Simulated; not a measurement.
Computed with an electronic-structure code on PBE0-D4/def2-TZVP structures; ΔE is electronic, products minus reactants. CCSD(T)/CBS adds triple-zeta CCSD(T) − MP2 to the extrapolated MP2 energy (def2 sets, frozen cores). Double bonds are as drawn, so ΔE can hold a change between cis and trans. DFT in def2-TZVPP. Elements past krypton have def2 core potentials. For Sn outer-core shells are correlated without core-valence functions, which leaves a few kJ/mol of doubt a bond. Each species was taken in one conformer, which may not be the lowest.

Consider the formal exchange of groups at the Sn–C bond: `[AlH2]/[CH]=[CH]/[SnH3]` + `CCCF` → `F[CH2][SnH3]` + `CC/C=[CH]/[AlH2]`.

`[AlH2]/[CH]=[CH]/[SnH3]`:

Cartesian coordinates in Å:
```
Al -2.194 -0.530 1.408
C -0.355 -0.427 0.788
C -0.100 0.228 -0.353
Sn 1.848 0.462 -1.210
H -3.277 0.186 0.495
H -2.603 -1.283 2.746
H 0.483 -0.876 1.324
H -0.931 0.682 -0.898
H 2.512 -1.076 -1.547
H 1.751 1.369 -2.654
H 2.867 1.264 -0.099
```

`CCCF`:

```xyz
11

C     0.401   -0.263   -1.195
C     0.092    0.615    0.005
C    -0.515   -0.145    1.155
F     0.373   -1.103    1.623
H     1.097   -1.059   -0.925
H     0.849    0.317   -2.004
H    -0.508   -0.731   -1.584
H     1.001    1.114    0.356
H    -0.611    1.408   -0.272
H    -1.427   -0.670    0.848
H    -0.752    0.518    1.993
```

`F[CH2][SnH3]`:

```xyz
8

F     1.485   -1.128    0.858
C     0.144   -0.996    0.532
Sn   -0.191    0.889   -0.487
H    -0.441   -1.045    1.453
H    -0.139   -1.835   -0.108
H     0.736    0.931   -1.917
H    -1.852    1.010   -0.871
H     0.258    2.174    0.540
```

`CC/C=[CH]/[AlH2]`:

```xyz
14

C    -1.307   -1.699   -0.603
C     0.112   -1.149   -0.707
C     0.346   -0.012    0.231
C     0.706    1.236   -0.102
Al    0.937    2.569    1.274
H    -2.041   -0.936   -0.873
H    -1.529   -2.027    0.415
H    -1.446   -2.554   -1.268
H     0.323   -0.828   -1.731
H     0.821   -1.952   -0.471
H     0.186   -0.254    1.285
H     0.850    1.429   -1.167
H     1.357    4.065    0.941
H     0.686    2.112    2.776
```

```
                  species  B2PLYP energy (Eh)
`[AlH2]/[CH]=[CH]/[SnH3]`          -536.70726
                   `CCCF`          -218.29396
           `F[CH2][SnH3]`          -354.96394
       `CC/C=[CH]/[AlH2]`          -400.03097
```

Problem. Work out ΔE.

Solution. ΔE = (-354.96394) + (-400.03097) − (-536.70726) − (-218.29396) = 0.00631 Eh = +0.17 eV. CCSD(T)/CBS gives +0.20 eV.

Largest T1 diagnostic among the species: 0.013.

Wall times of runs on species here (8 to 14 atoms): PBE0-D4/def2-TZVPP single point (4 runs), 1.7 to 3.4 s each; PBE0-D4/def2-TZVP relaxation (4 runs), 10 to 37 s each; PBE0-D4/def2-TZVP vibrational analysis (2 runs), 65 to 71 s each; CCSD(T)/def2-TZVPP single point (4 runs), 36 s to 3.8 min each. They ran on 2 to 4 threads of various Arm Neoverse and Intel Xeon processors. The hosts were shared with other jobs. The program was a development build.
